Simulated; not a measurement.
Valence configurations of Cm (all share [Rn]). Method: scalar-relativistic Kohn-Sham, SCAN, spin-unpolarised, spherical densities, finite nucleus; meta-GGA in the generalised Kohn-Sham scheme; Fermi nuclear charge, rms radius 5.8153 fm; computed with a radial shooting solver on a logarithmic mesh with Libxc functionals. Energies are relative to 5f7 6d1 7s2; eigenvalues in eV.

| valence | E (eV) | e(5f) | e(6d) | e(7p) | e(7s) |
|---|---|---|---|---|---|
| 5f8 7s2 | -3.356 | -3.019 | - | - | -4.072 |
| 5f8 6d1 7s1 | -0.350 | -2.656 | -0.883 | - | -3.770 |
| 5f7 6d1 7s2 | 0.000 | -6.672 | -2.035 | - | -4.679 |
| 5f9 6d1 | 1.870 | -0.252 | -0.562 | - | - |
| 5f8 6d1 7p1 | 2.648 | -4.168 | -1.953 | -1.542 | - |
| 5f7 6d3 | 5.394 | -5.456 | -1.352 | - | - |
| 5f6 6d2 7s2 | 6.108 | -10.397 | -2.900 | - | -5.222 |
| 5f6 6d1 7s2 7p1 | 8.573 | -13.377 | -4.974 | -1.993 | -6.619 |
| 5f5 6d2 7s2 7p1 | 18.538 | -17.393 | -5.952 | -2.033 | -7.152 |
| 5f5 6d1 7s2 7p2 | 23.092 | -20.495 | -8.086 | -2.879 | -8.369 |

NIST lists [Rn] 5f7 6d1 7s2 as the ground configuration; this level of theory puts 5f8 7s2 lower, by 3.356 eV. The energies are those of spherical spin-averaged densities, not of single terms.

Cost: 10 timed runs behind this took 0.21 to 0.82 s of wall time each (median 0.23 s), on one thread (processor not recorded).
